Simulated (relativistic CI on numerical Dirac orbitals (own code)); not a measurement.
**Bk3+: q coefficients and field-shift factors**

Method of calculation: Dirac-Coulomb-Breit CI, separate exchange-only KLI orbitals for each configuration, valence Slater integrals scaled by 0.85, P86 correlation energy added to each configuration, derivatives by finite differences, QED left out (own radial code, finite nucleus).

CI space (outside the closed core [Rn]): 5f⁸. The list is cut by size and lacks configurations that can hold low levels.

With x = (α/α₀)² − 1 an excitation energy changes as ω = ω₀ + qx; K = 2q/ω₀ is the relative enhancement. Terms are leading LS components, so labels can repeat. The field-shift factor is F = δν/δ⟨r²⟩ for the transition from the lowest level.

Lowest level 5f⁸ ⁷F6.

| Level | ω₀ (cm⁻¹) | q (cm⁻¹) | K | F (GHz/fm²) |
| --- | --- | --- | --- | --- |
| 5f⁸ ⁷F4 | 4472.4 | -388 | -0.174 | 0.885 |
| 5f⁸ ⁷F5 | 4746.1 | 4902 | 2.07 | 2.49 |
| 5f⁸ ⁷F3 | 7434.7 | 5047 | 1.36 | 3.16 |
| 5f⁸ ⁷F2 | 8038.6 | 3476 | 0.865 | 2.84 |
| 5f⁸ ⁷F1 | 9447.2 | 6457 | 1.37 | 4.05 |
| 5f⁸ ⁷F0 | 9721.8 | 6102 | 1.26 | 4.01 |
| 5f⁸ ⁷F4 | 15751.0 | 4222 | 0.536 | 4.61 |
| 5f⁸ ³H6 | 16053.7 | -5348 | -0.666 | 1.79 |
| 5f⁸ ⁵L10 | 19834.2 | -23.76 | -0.0024 | 4.13 |
| 5f⁸ ⁵G4 | 20131.0 | -2130 | -0.212 | 3.63 |
| 5f⁸ ⁵L7 | 21061.8 | -1620 | -0.154 | 3.94 |
| 5f⁸ ⁵H5 | 21460.4 | 844.9 | 0.0787 | 4.78 |
| 5f⁸ ³P2 | 21925.0 | 179.7 | 0.0164 | 4.72 |
| 5f⁸ ⁵G3 | 22728.7 | 1119 | 0.0985 | 5.16 |
| 5f⁸ ⁵L8 | 22838.1 | 393.8 | 0.0345 | 4.9 |
| 5f⁸ ⁵L9 | 22964.5 | 2359 | 0.205 | 5.48 |
| 5f⁸ ⁵L6 | 23348.2 | 2866 | 0.246 | 5.82 |
| 5f⁸ ⁵G2 | 24532.6 | 2154 | 0.176 | 5.87 |
| 5f⁸ ⁵L7 | 26505.2 | 4894 | 0.369 | 7 |
| 5f⁸ ⁵I6 | 26536.4 | 1114 | 0.084 | 5.85 |
| 5f⁸ ⁵F5 | 26544.1 | -1298 | -0.0978 | 5.11 |
| 5f⁸ ⁵D3 | 26842.6 | 8667 | 0.646 | 8.22 |
| 5f⁸ ³P0 | 26963.2 | 1178 | 0.0874 | 6.14 |

Correlation outside the listed configurations is missing or only estimated: errors of thousands of cm⁻¹ between configurations and terms are usual at this charge. Rates and lifetimes follow the computed energies and can be off by large factors. The fine structure of a lone outer electron comes out too small, for d and f at times inverted, and misplaced configurations move strength between like terms.
